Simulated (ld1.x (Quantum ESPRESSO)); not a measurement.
Results of a calculation; reference values are marked as such.
## Hardness and transferability of assorted potentials

Generated with ld1.x 7.5 (TM, RRKJ, ultrasoft, PAW), atompaw 4.2 or ONCVPSP 4.0.1. The cutoff is in Ry: for ld1.x and atompaw files where the sum of valence levels is converged to 10 mRy in a Bessel basis, for ONCV files where the hardest occupied wave has 1 mHa per electron of residual kinetic energy. The error is the largest all-electron minus pseudo excitation energy over each file’s own four to seven test configurations (ionisations up to +4, promotions, holes and added fractions of an electron), all of which were solved. The labels leave out finer settings (local radius, basis sizes, second energies), which also bear on the numbers. Spin-polarised tests are not counted. The rows are a selection from randomly drawn settings: files with unsolved tests, undetermined cutoffs or missed reference levels are left out.

A true bound ghost makes a file unfit for plane-wave use even where its test errors are small: the radial tests pick states by their node count and pass the ghost by.

| element | potential | cutoff (Ry) | largest error (meV) | bound ghosts |
| --- | --- | --- | --- | --- |
| B | TM, PBEsol, scalar-relativistic, rc 1.30/1.70 (sp), local smoothed, core correction yes, reference 2s2 2p0.5 | 25 | +40 | none |
| B | TM, PBE, non-relativistic, rc 1.38/2.40/2.40 (spd), local smoothed, core correction no, reference 2s2 2p1 | 21 | +154 | none |
| S | RRKJ, LDA (PZ), scalar-relativistic, rc 1.35/1.35 (sp), local s, core correction no, reference 3s2 3p4 | 40 | +367 | none |
| Cl | TM, LDA (PZ), non-relativistic, rc 1.05/1.48 (sp), local s, core correction yes, reference 3s2 3p5 | 70 | +256 | none |
| I | ultrasoft, PBE, scalar-relativistic, rc 1.75/1.85/1.50 (spd), local d, core correction yes, reference 5s2 5p5 | 15 | -343 | s, p |
| At | TM, PBE, scalar-relativistic, rc 1.45/1.80/1.45 (spd), local s, core correction no, reference 6s2 6p5 | 70 | -87 | none |

Question: Fill in the row for S: TM, revPBE, scalar-relativistic, rc 1.40/1.10 (sp), local p, core correction no, reference 3s2 3p4.

Answer: cutoff 90 Ry, largest error +91 meV, bound ghosts: none.

Time and hardware: 7 timed runs behind this took 0.62 to 2.1 s of wall time each (median 0.99 s), on one thread (processor not recorded).
